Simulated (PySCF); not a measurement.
CH7ClSi2Te.
Cartesian coordinates in Å at the PBE0-D3(BJ)/def2-SVP level; atoms count from 1:
```xyz
12
CH7ClSi2Te angstrom
C     -1.5000    0.4838   -0.4386
Si    -1.0747   -1.0864    0.4921
Te     0.9295   -0.7916    1.9996
Si     2.1530    0.5024    0.2675
Cl     2.0719   -0.4245   -1.5930
H     -1.6535    1.3284    0.2484
H     -0.6988    0.7393   -1.1481
H     -2.4240    0.3271   -1.0182
H     -2.1644   -1.4902    1.4307
H     -0.8081   -2.2105   -0.4516
H      3.5760    0.6046    0.6941
H      1.5741    1.8608    0.0745
```

Method: PBE0-D3(BJ)/def2-SVP geometry optimisation, gas phase, def2 core potentials past Kr (PySCF 2.14.0).

**Question.** Which atoms are bound to Te3, and at what distances?

**Answer.** 2 atoms: Si4 2.484 Å, Si2 2.525 Å. The nearest atom not counted as bound is H9, at 3.22 Å.

**Question.** What is the shape at Te3?

**Answer.** Bent: angle 92.0°. The Te–Si distances aren't all alike: 2.484 to 2.525 Å.

**Question.** What are the other bond lengths?

**Answer.** C1–Si2 1.874 Å; Si4–Cl5 2.080 Å; C1–H6, C1–H7, C1–H8 1.101 Å; Si2–H9, Si2–H10 1.493 Å; Si4–H11, Si4–H12 1.489 Å.

**Question.** Give some angles away from the centre.

**Answer.** C1–Si2–Te3 112.3°, Te3–Si4–Cl5 111.9°.

**Question.** What are the rotational constants (commonest isotopes, rigid rotor)?

**Answer.** A = 1452, B = 978.0, C = 669.8 MHz: an asymmetric top.

Point group: C1 (no symmetry element, even within 0.4 Å). Charge 0, singlet. No frequency check.

One conformer stands for the species.

The PBE0-D3(BJ)/def2-SVP geometry optimisation behind this (12 atoms in its input) took 45 s on one thread of Intel Xeon 6975P-C, with a peak memory of 0.57 GiB. The host was shared with other jobs, which can slow a run.
